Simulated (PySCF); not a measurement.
Intended: H₅GaGe (SMILES [GaH2][GeH3]), singlet, geometry from GFN2-xTB (such geometries of metal compounds can be far from the true shape), HF/6-31G, IEF-PCM(water) in PySCF.

The PySCF input:
```python
from pyscf import gto, scf, solvent

mol = gto.M(
    atom='''
Ga   -1.21455644   -0.08224072   -0.28881230
Ge    1.13951496    0.07921847    0.27183005
H     1.96689899   -1.11300814   -0.15397235
H     1.90838093    1.23517295   -0.33002074
H     1.48007651    0.19713875    1.74125708
H    -2.33070170    0.96707405    0.13751887
H    -1.83788367   -1.27190630   -1.14016315
''',
    basis='6-31g',
    verbose=4,
)

mf = scf.RHF(mol)
mf = mf.PCM()
mf.with_solvent.method = 'IEFPCM-SMD'
mf.with_solvent.eps = 78.3553
mf.kernel()
```

What the program printed (banner, timings and long lists left out):

```
[INPUT]  6 H     -2.330701700000   0.967074050000   0.137518870000 AA   -4.404387891058   1.827505096674   0.259873001260 Bohr   0.0
[INPUT]  7 H     -1.837883670000  -1.271906300000  -1.140163150000 AA   -3.473096785111  -2.403554563109  -2.154596090821 Bohr   0.0

nuclear repulsion = 296.323669395034
number of shells = 32
number of NR pGTOs = 200
number of NR cGTOs = 64
basis = 6-31g
ecp = {}

******** <class 'pyscf.solvent._attach_solvent.PCMRHF'> ********
method = PCMRHF
initial guess = minao
damping factor = 0
level_shift factor = 0
DIIS = <class 'pyscf.scf.diis.CDIIS'>
diis_start_cycle = 1
diis_space = 8
diis_damp = 0
SCF conv_tol = 1e-09
SCF conv_tol_grad = None
SCF max_cycles = 50
direct_scf = True
direct_scf_tol = 1e-13
******** <class 'pyscf.solvent.pcm.PCM'> (In testing) ********

WARN: PCM is an experimental feature. It is still in testing.
Features and APIs may be changed in the future.

lebedev_order = 29 (302 grids per sphere)
eps = 78.3553
frozen = False
Set gradient conv threshold to 3.16228e-05
Initial guess from minao.
Traceback (most recent call last):
  File "input.py", line 21, in <module>
  File "<string>", line 2, in kernel
  File "site-packages/pyscf/scf/hf.py", line 2099, in scf
  File "site-packages/pyscf/scf/hf.py", line 132, in kernel
  File "site-packages/pyscf/solvent/_attach_solvent.py", line 88, in get_veff
  File "site-packages/pyscf/solvent/ddcosmo.py", line 764, in kernel
  File "site-packages/pyscf/solvent/pcm.py", line 470, in _get_vind
  File "site-packages/pyscf/solvent/pcm.py", line 445, in build
RuntimeError: Unknown implicit solvent model: IEFPCM-SMD
```

**Question.** What went wrong, and how is it mended?

**Answer.** The model's name is misspelt. The program stops before any SCF cycle: `RuntimeError: Unknown implicit solvent model: IEFPCM-SMD`. Mend: 'IEF-PCM'.
```diff
 mf = mf.PCM()
-mf.with_solvent.method = 'IEFPCM-SMD'
+mf.with_solvent.method = 'IEF-PCM'
 mf.with_solvent.eps = 78.3553
```
The mended run converges to -4000.81287 Eh.
